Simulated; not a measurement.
Results at the PBE0-D4/def2-TZVP geometry: ideal-gas entropy at 298 K and 1 bar (rigid rotor, harmonic PBE0-D4/def2-TZVP) 333 J/(mol·K); size of the dipole moment (ωB97M-V/def2-TZVPP) 1.89 D; HOMO energy (ωB97M-V/def2-TZVPP) -10.05 eV.

Each molecule was computed in one conformer, which needn't be the lowest.

Problem. Which molecule gave them?
A. `OC([SiH3])Br`
B. `[NH2][GaH][SiH3]`
C. `OC(F)=[Se]`
D. `CC(=S)[O][GeH3]`

Solution. A. The others give `OC(F)=[Se]`: 290, 2.07, -9.12; `[NH2][GaH][SiH3]`: 339, 1.09, -9.66; `CC(=S)[O][GeH3]`: 365, 4.97, -8.38.

Wall times of runs on species here: PBE0-D4/def2-TZVP vibrational analysis (4 runs), 70 s to 4.2 min each. They ran on 2 to 4 threads of Arm Neoverse V1 or Arm Neoverse V2 (where recorded). Some shared hosts; development build.
